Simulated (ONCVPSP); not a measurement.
## LDA (Perdew-Wang 92) ONCV dataset for Pb (Z = 82), scalar-relativistic all-electron reference.

Input for ONCVPSP 4.0.1:

```
# ATOM AND REFERENCE CONFIGURATION
# atsym  z   nc   nv     iexc    psfile
  Pb 82.00   10    5  -001012      upf
#
#   n    l    f
    1    0    2.00
    2    0    2.00
    2    1    6.00
    3    0    2.00
    3    1    6.00
    3    2   10.00
    4    0    2.00
    4    1    6.00
    4    2   10.00
    4    3   14.00
    5    0    2.00
    5    1    6.00
    5    2   10.00
    6    0    2.00
    6    1    2.00
#
# PSEUDOPOTENTIAL AND OPTIMIZATION
# lmax
    2
#
#   l,   rc,      ep,       ncon, nbas, qcut
    0    1.40    0.00    3    7   11.10
    1    1.70    0.00    4    7    9.80
    2    2.00    0.00    5   10    8.80
#
# LOCAL POTENTIAL
# lloc, lpopt,  rc(5),   dvloc0
    4    4    1.15   -1.00
#
# VANDERBILT-KLEINMAN-BYLANDER PROJECTORs
# l, nproj, debl
    0    2    2.90
    1    3    1.90
    2    2    0.90
#
# MODEL CORE CHARGE
# icmod, fcfact, rcfact
    3    2.75    1.35
#
# LOG DERIVATIVE ANALYSIS
# epsh1, epsh2, depsh
   -7.00    5.00    0.04
#
# OUTPUT GRID
# rlmax, drl
    6.00    0.01
#
# TEST CONFIGURATIONS
# ncnf
    4
# nvcnf
#   n    l    f
    5
    5    0    2.00
    5    1    6.00
    5    2   10.00
    6    0    2.00
    6    1    1.00
#
    5
    5    0    2.00
    5    1    6.00
    5    2   10.00
    6    0    2.00
    6    1    0.00
#
    5
    5    0    2.00
    5    1    6.00
    5    2   10.00
    6    0    1.00
    6    1    0.00
#
    5
    5    0    2.00
    5    1    6.00
    5    2   10.00
    6    0    1.00
    6    1    3.00
#
```

Command:

```bash
oncvpsp.x < Pb.dat > Pb.out
```

Output (shortened: citation, most of the input echo, consistency checks and plot data are left out):

```
ONCVPSP  (Optimized Norm-Conservinng Vanderbilt PSeudopotential)
scalar-relativistic version 4.0.1

#   n    l    f        energy (Ha)
    1    0    2.00    -3.2364878E+03
    2    0    2.00    -5.7892785E+02
    2    1    6.00    -4.9669971E+02
    3    0    2.00    -1.3895929E+02
    3    1    6.00    -1.1538965E+02
    3    2   10.00    -9.1331362E+01
    4    0    2.00    -3.1432531E+01
    4    1    6.00    -2.3707765E+01
    4    2   10.00    -1.4771121E+01
    4    3   14.00    -4.8970107E+00
    5    0    2.00    -5.3075802E+00
    5    1    6.00    -3.1590578E+00
    5    2   10.00    -7.8250508E-01
    6    0    2.00    -4.5280002E-01
    6    1    2.00    -1.3614640E-01

Reference configufation results
  iterations    22
  all-electron total energy (Ha)   -2.08706931D+04

Begin loop to  construct optimized pseudo wave functions
and semi-local pseudopoentials for all angular momenta

Calculating optimized projector #   1

 for l=   0

    Fraction of norm inside rc  0.963166
    Optimizing pswf for qcut=  11.10 a_B^-1,  ecut=  61.58 Ha
    Residual kinetic energy error=  6.31D-08 Ha

    Energy error per electron        Cutoff
         Ha          eV             Ha
         0.01000     0.27211       33.14
         0.00100     0.02721       40.78
         0.00010     0.00272       47.33
         0.00001     0.00027       52.48

Calculating optimized projector #   2

 for l=   0

    Fraction of norm inside rc  0.093995
    Optimizing pswf for qcut=  11.10 a_B^-1,  ecut=  61.58 Ha
    Residual kinetic energy error=  3.23D-08 Ha

    Energy error per electron        Cutoff
         Ha          eV             Ha
         0.01000     0.27211       28.69
         0.00100     0.02721       37.73
         0.00010     0.00272       45.15
         0.00001     0.00027       50.92

   Wellstate for l =  1  n =  7
     eigenvalue =   1.7639
     asymptotic potential =   2.2639
     half-point radius =  3.1616

Calculating optimized projector #   1

 for l=   1

    Fraction of norm inside rc  0.970961
    Optimizing pswf for qcut=   9.81 a_B^-1,  ecut=  48.07 Ha
    Residual kinetic energy error=  5.79D-08 Ha

    Energy error per electron        Cutoff
         Ha          eV             Ha
         0.01000     0.27211       14.71
         0.00100     0.02721       18.11
         0.00010     0.00272       24.52
         0.00001     0.00027       35.08

Calculating optimized projector #   2

 for l=   1

    Fraction of norm inside rc  0.058806
    Optimizing pswf for qcut=   9.81 a_B^-1,  ecut=  48.07 Ha
    Residual kinetic energy error=  2.48D-08 Ha

    Energy error per electron        Cutoff
         Ha          eV             Ha
         0.01000     0.27211       10.97
         0.00100     0.02721       14.90
         0.00010     0.00272       27.59
         0.00001     0.00027       35.99

Calculating optimized projector #   3

 for l=   1

    Fraction of norm inside rc  0.140381
    Optimizing pswf for qcut=   9.81 a_B^-1,  ecut=  48.07 Ha
    Residual kinetic energy error=  2.30D-07 Ha

    Energy error per electron        Cutoff
         Ha          eV             Ha
         0.01000     0.27211       13.28
         0.00100     0.02721       24.43
         0.00010     0.00272       34.75
         0.00001     0.00027       41.11

   Wellstate for l =  2  n =  6
     eigenvalue =   0.1175
     asymptotic potential =   0.6175
     half-point radius =  9.9868

Calculating optimized projector #   1

 for l=   2

    Fraction of norm inside rc  0.905334
    Optimizing pswf for qcut=   8.79 a_B^-1,  ecut=  38.66 Ha
    Residual kinetic energy error=  2.63D-08 Ha

    Energy error per electron        Cutoff
         Ha          eV             Ha
         0.01000     0.27211       19.59
         0.00100     0.02721       24.67
         0.00010     0.00272       28.82
         0.00001     0.00027       32.30

Calculating optimized projector #   2

 for l=   2

    Fraction of norm inside rc  0.020399
    Optimizing pswf for qcut=   8.79 a_B^-1,  ecut=  38.66 Ha
    Residual kinetic energy error=  2.44D-09 Ha

    Energy error per electron        Cutoff
         Ha          eV             Ha
         0.01000     0.27211       11.76
         0.00100     0.02721       18.14
         0.00010     0.00272       23.51
         0.00001     0.00027       28.15

Construct Vanderbilt / Kleinmman-Bylander projectors

B matrix Hermiticity error, ll=   0
   1   2    1.2044E-03

  Orthonormal projector coefficients  1.5226E+01  7.3851E-01

B matrix Hermiticity error, ll=   1
   1   2    4.2232E-04
   1   3   -9.6443E-04
   2   3    1.1430E-04

  Orthonormal projector coefficients  9.6729E+00  2.9306E+00  4.0444E-01

B matrix Hermiticity error, ll=   2
   1   2    5.6103E-05

  Orthonormal projector coefficients  3.8268E+00  9.2943E-01

Model core correction analysis
  based on d2Exc/dn_idn_j

d2excae - all-electron derivatives

   -2.778697D-02   -2.449282D-02   -1.534384D-02   -2.426630D-03
   -1.064996D-03
   -2.449286D-02   -2.398020D-02   -1.776814D-02   -3.467700D-03
   -1.274887D-03
   -1.534390D-02   -1.776817D-02   -1.823244D-02   -8.766653D-03
   -3.686889D-03
   -2.426633D-03   -3.467656D-03   -8.766294D-03   -2.043501D-02
   -1.568956D-02
   -1.065007D-03   -1.274886D-03   -3.686689D-03   -1.568820D-02
   -2.084133D-02

d2excps - pseudofunction derivatives with no core correction

   -4.388321D-02   -3.669357D-02   -2.050389D-02   -4.055694D-03
   -1.750592D-03
   -3.669404D-02   -3.244269D-02   -2.104550D-02   -4.793571D-03
   -1.803520D-03
   -2.050426D-02   -2.104563D-02   -2.042147D-02   -9.225016D-03
   -3.854553D-03
   -4.055826D-03   -4.793582D-03   -9.224661D-03   -2.062694D-02
   -1.577295D-02
   -1.750661D-03   -1.803545D-03   -3.854355D-03   -1.577159D-02
   -2.087508D-02

rms 2nd derivative error    5.362132E-03

rmatch, rhocmatch    0.7185   29.3775

Teter function model core charge with specified parameters

d2excps - pseudofunction derivatives with core correction

   -3.378813D-02   -2.883237D-02   -1.765284D-02   -3.069070D-03
   -1.298115D-03
   -2.883250D-02   -2.621394D-02   -1.877483D-02   -4.028525D-03
   -1.447828D-03
   -1.765295D-02   -1.877485D-02   -1.934957D-02   -8.997740D-03
   -3.743523D-03
   -3.069091D-03   -4.028487D-03   -8.997383D-03   -2.051500D-02
   -1.572432D-02
   -1.298133D-03   -1.447829D-03   -3.743324D-03   -1.572296D-02
   -2.085306D-02

rms 2nd derivative error    1.942688E-03

Pseudoatom total energy -195.095938

Diagnostic tests using Vanderbilt-Kleinman-Bylander pseudopotentials
  1 or more projectors used as specified by nproj input data

   l    rcore       rmatch      e in        delta e   norm test  slope test

   0   1.4040687   1.4466993  -5.3075802   0.0000286   1.0003211   1.0003011
   0   1.4040687   1.4466993  -0.4528000   0.0000194   1.0000895   1.0000498

   1   1.7002929   1.7519175  -3.1590578   0.0000056   1.0002823   1.0002722
   1   1.7002929   1.7519175  -0.1361464   0.0000055   1.0000514   1.0000381
   1   1.7002929   1.7519175   1.7638536   0.0000586   1.0003116   1.0003116

   2   2.0103293   2.0713672  -0.7825051   0.0000089   1.0001427   1.0001598
   2   2.0103293   2.0713672   0.1174949   0.0000244   1.0002874   1.0002874

 Testing for bound ghosts
   n   l    E NL Schr. Eq   E Basis Diag.   E Cutoff

   1   0       -5.307552       -5.307547     96.89
   2   0       -0.452781       -0.412317     96.89

   2   1       -3.159052       -3.159052    105.65
   3   1       -0.136141       -0.078210    105.65

   3   2       -0.782496       -0.782481    137.51

 Testing for highly-localized positive-energy ghosts
       l    <radius>/rc     E Basis Diag.   E Cutoff

       0        0.924535       15.483541     96.89  WARNING - GHOST(+)

Test configuration 0

   n   l     f        eae           eps        diff
   1   0  2.0000-3236.48776707
   2   0  2.0000 -578.92785284
   2   1  6.0000 -496.69971078
   3   0  2.0000 -138.95929374
   3   1  6.0000 -115.38964964
   3   2 10.0000  -91.33136232
   4   0  2.0000  -31.43253059
   4   1  6.0000  -23.70776519
   4   2 10.0000  -14.77112071
   4   3 14.0000   -4.89701066
   5   0  2.0000   -5.30758017   -5.30755156    2.86D-05
   5   1  6.0000   -3.15905785   -3.15905227    5.57D-06
   5   2 10.0000   -0.78250508   -0.78249620    8.88D-06
   6   0  2.0000   -0.45280002   -0.45278060    1.94D-05
   6   1  2.0000   -0.13614640   -0.13614093    5.47D-06

    Total energies and differences
      AE_ref= -2.08706931D+04  AE_tst= -2.08706931D+04  dif=  0.00D+00
      PS_ref= -1.95095938D+02  PS_tst= -1.95095938D+02  dif=  9.41D-12
      PSP excitation error= -9.41D-12

Test configuration 1

   n   l     f        eae           eps        diff
   1   0  2.0000-3236.77491677
   2   0  2.0000 -579.21402321
   2   1  6.0000 -496.98596835
   3   0  2.0000 -139.24529881
   3   1  6.0000 -115.67566492
   3   2 10.0000  -91.61732628
   4   0  2.0000  -31.71845747
   4   1  6.0000  -23.99368382
   4   2 10.0000  -15.05701080
   4   3 14.0000   -5.18287693
   5   0  2.0000   -5.59324433   -5.59348096   -2.37D-04
   5   1  6.0000   -3.44475918   -3.44495766   -1.98D-04
   5   2 10.0000   -1.06683646   -1.06683151    4.95D-06
   6   0  2.0000   -0.71987218   -0.71986157    1.06D-05
   6   1  1.0000   -0.37289727   -0.37289700    2.66D-07

    Total energies and differences
      AE_ref= -2.08706931D+04  AE_tst= -2.08704422D+04  dif=  2.51D-01
      PS_ref= -1.95095938D+02  PS_tst= -1.94844958D+02  dif=  2.51D-01
      PSP excitation error= -1.10D-04

Test configuration 2

   n   l     f        eae           eps        diff
   1   0  2.0000-3237.11420333
   2   0  2.0000 -579.55133011
   2   1  6.0000 -497.32344272
   3   0  2.0000 -139.58218479
   3   1  6.0000 -116.01256852
   3   2 10.0000  -91.95414359
   4   0  2.0000  -32.05508635
   4   1  6.0000  -24.33028113
   4   2 10.0000  -15.39353694
   4   3 14.0000   -5.51932793
   5   0  2.0000   -5.92889174   -5.92966319   -7.71D-04
   5   1  6.0000   -3.78023001   -3.78086319   -6.33D-04
   5   2 10.0000   -1.39918922   -1.39920472   -1.55D-05
   6   0  2.0000   -1.02435115   -1.02437982   -2.87D-05

    Total energies and differences
      AE_ref= -2.08706931D+04  AE_tst= -2.08699367D+04  dif=  7.56D-01
      PS_ref= -1.95095938D+02  PS_tst= -1.94339179D+02  dif=  7.57D-01
      PSP excitation error= -3.63D-04

Test configuration 3

   n   l     f        eae           eps        diff
   1   0  2.0000-3237.55994739
   2   0  2.0000 -579.99290269
   2   1  6.0000 -497.76513410
   3   0  2.0000 -140.02357620
   3   1  6.0000 -116.45395805
   3   2 10.0000  -92.39531687
   4   0  2.0000  -32.49614019
   4   1  6.0000  -24.77123174
   4   2 10.0000  -15.83429160
   4   3 14.0000   -5.95989602
   5   0  2.0000   -6.36700220   -6.36855175   -1.55D-03
   5   1  6.0000   -4.21710580   -4.21840235   -1.30D-03
   5   2 10.0000   -1.82614088   -1.82616587   -2.50D-05
   6   0  1.0000   -1.39575796   -1.39588564   -1.28D-04

    Total energies and differences
      AE_ref= -2.08706931D+04  AE_tst= -2.08687285D+04  dif=  1.96D+00
      PS_ref= -1.95095938D+02  PS_tst= -1.93130530D+02  dif=  1.97D+00
      PSP excitation error= -8.74D-04

Test configuration 4

   n   l     f        eae           eps        diff
   1   0  2.0000-3236.55530753
   2   0  2.0000 -578.99421999
   2   1  6.0000 -496.76598951
   3   0  2.0000 -139.02616705
   3   1  6.0000 -115.45650469
   3   2 10.0000  -91.39810727
   4   0  2.0000  -31.49959203
   4   1  6.0000  -23.77480103
   4   2 10.0000  -14.83809740
   4   3 14.0000   -4.96396606
   5   0  2.0000   -5.37410871   -5.37409602    1.27D-05
   5   1  6.0000   -3.22519807   -3.22519126    6.81D-06
   5   2 10.0000   -0.84446661   -0.84442793    3.87D-05
   6   0  1.0000   -0.49379770   -0.49378474    1.30D-05
   6   1  3.0000   -0.16200961   -0.16200479    4.82D-06

    Total energies and differences
      AE_ref= -2.08706931D+04  AE_tst= -2.08703688D+04  dif=  3.24D-01
      PS_ref= -1.95095938D+02  PS_tst= -1.94771599D+02  dif=  3.24D-01
      PSP excitation error= -4.93D-05
```

The run took about 5.3 s on one core of a shared server CPU.
